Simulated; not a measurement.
Gas-phase electronic energies from the program, PBE0-D4/def2-TZVP geometries. CBS: MP2 limit from def2 TZ/QZ plus the TZ coupled-cluster correction, frozen cores. For Se outer-core shells are correlated without core-valence functions, which leaves a few kJ/mol of doubt a bond. Scalar relativity is left out up to krypton. One conformer a species, not always the lowest.

Consider the formal exchange of groups at a B–C bond: `CCB[SeH]` + `BBC=C` → `BBB[SeH]` + `C=CCC`.

| species | CCSD(T)/CBS(def2) energy (Eh) |
| --- | --- |
| `CCB[SeH]` | -2505.84170 |
| `BBC=C` | -129.22973 |
| `BBB[SeH]` | -2478.04994 |
| `C=CCC` | -157.00673 |

(1) Work out ΔE.

Largest T1 diagnostic among the species: 0.014.

Answers

(1) ΔE = (-2478.04994) + (-157.00673) − (-2505.84170) − (-129.22973) = 0.01476 Eh = +9.3 kcal/mol.

From PBE to PBE0 (25 % exact exchange), in def2-TZVPP and without D4, ΔE moves by +0.9 kcal/mol.

Wall-clock times of runs on species here: PBE0-D4/def2-TZVP vibrational analysis (3 runs), 1.8 to 3 min each. They ran on 2 threads of Arm Neoverse V1 (where recorded). Some shared hosts; development build.
